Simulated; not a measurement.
Neutral cobalt, 27 electrons, occupied as [Ar] 3d5 4s2 4p2 (not the ground configuration).

All-electron calculation, Dirac Kohn-Sham, B86b exchange with PBE correlation, spin-unpolarised, spherical densities, finite nucleus; open shells fill j = l - 1/2 first; Fermi nuclear charge, rms radius 3.7875 fm. Program: a radial shooting solver on a logarithmic mesh with Libxc functionals.

Energy parts (Ry):
part                       energy
total                 -2785.15694
kinetic                2827.26845
electron-nucleus      -6649.22987
Hartree                1154.73883
exchange-correlation   -117.93436

Orbitals (lengths in bohr, moments of r in powers of bohr; r(90%) holds 90 % of the orbital's charge):
1s1/2: occ. 2; eigenvalue (Ry) -559.3352; r(90%) 0.100
2s1/2: occ. 2; eigenvalue (Ry) -67.46536; r(90%) 0.396
2p1/2: occ. 2; eigenvalue (Ry) -58.69503; r(90%) 0.365
2p3/2: occ. 4; eigenvalue (Ry) -57.60629; r(90%) 0.370
3s1/2: occ. 2; eigenvalue (Ry) -8.73451; r(90%) 1.14
3p1/2: occ. 2; eigenvalue (Ry) -6.09603; r(90%) 1.21
3p3/2: occ. 4; eigenvalue (Ry) -5.95321; r(90%) 1.22
3d3/2: occ. 4; eigenvalue (Ry) -1.67821; r(90%) 1.53
3d5/2: occ. 1; eigenvalue (Ry) -1.66097; r(90%) 1.54
4s1/2: occ. 2; eigenvalue (Ry) -0.72074; r(90%) 3.66
4p1/2: occ. 2; eigenvalue (Ry) -0.28398; r(90%) 4.88
4p3/2: occ. 0; eigenvalue (Ry) -0.27567; r(90%) 4.95

The highest occupied level is 4p1/2 at -3.864 eV. Summed over all electrons, <r^2> = 48.71 bohr^2, which gives a Langevin (diamagnetic) susceptibility term of -38.6 x 10^-6 cm^3/mol. The electron density at the nucleus is 1.726e+04 e/bohr^3.

The calculation behind this took 0.12 s of wall time on one thread (processor not recorded).
